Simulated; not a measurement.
Task: Successive ionisation energies (eV) of one element, from differences of total energies of ions in their ground configurations, starting at charge 66: 5053.0, 5297.8, 5384.0, 8500.8, 8683.7, 8868.1, 9053.9, 9241.1, 9429.6, 9892.3, 10091.1, 10291.2, 10492.7, 11045.4, 11217.3, 11389.4, 11561.7, 13146.9, 13343.6, 13773.4, 13948.3, 28452. All-electron calculation, Dirac Kohn-Sham, BLYP, spin-unpolarised, spherical densities, finite nucleus; open shells fill j = l - 1/2 first; Fermi nuclear charge, rms radius 5.82 fm (estimated from 0.836 A^(1/3) + 0.57 fm). Program: a radial shooting solver on a logarithmic mesh with Libxc functionals. Which element is it?

Result: Berkelium (Z = 97). The first species listed is Bk66+ in [Ar] 3d10 4s2 4p1, the last Bk87+ in [Ne].

Time and hardware: 23 timed runs behind this needed 0.04 to 0.09 s of wall time each (median 0.06 s), on one thread (processor not recorded).
